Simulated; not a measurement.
The numbers below are computed, except where a source is named.
Charge is removed step by step from the 6d5/2 level of Mc, starting from [Rn] 5f14 6d(3/2: 4, 5/2: 6) 7s2 7p3. Code: a radial shooting solver on a logarithmic mesh with Libxc functionals. Model: Dirac Kohn-Sham, PBE, spin-unpolarised, spherical densities, point nucleus; open shells fill j = l - 1/2 first.

removed (e),E - E(0) (eV),eigenvalue (eV),E minus straight line (eV)
0,0.000,-17.503,0.000
0.1,1.801,-18.516,-0.484
0.2,3.704,-19.553,-0.865
0.3,5.712,-20.610,-1.142
0.4,7.827,-21.686,-1.312
0.5,10.050,-22.779,-1.374
0.6,12.383,-23.889,-1.325
0.7,14.828,-25.013,-1.165
0.8,17.386,-26.152,-0.892
0.9,20.059,-27.304,-0.504
1,22.847,-28.469,0.000

Removing the whole electron costs 22.847 eV by Delta-SCF, against 17.503 eV from minus the eigenvalue at the starting occupation. Slater's transition state (half an electron removed) gives 22.779 eV. Integrating minus the eigenvalue over the occupation (Janak's theorem) gives 22.847 eV. The mean slope of the eigenvalue, de/dn, is 11.0 eV per electron.

Time and hardware: 11 timed runs behind this needed 0.27 to 0.28 s of wall time each (median 0.28 s), on one thread (processor not recorded).
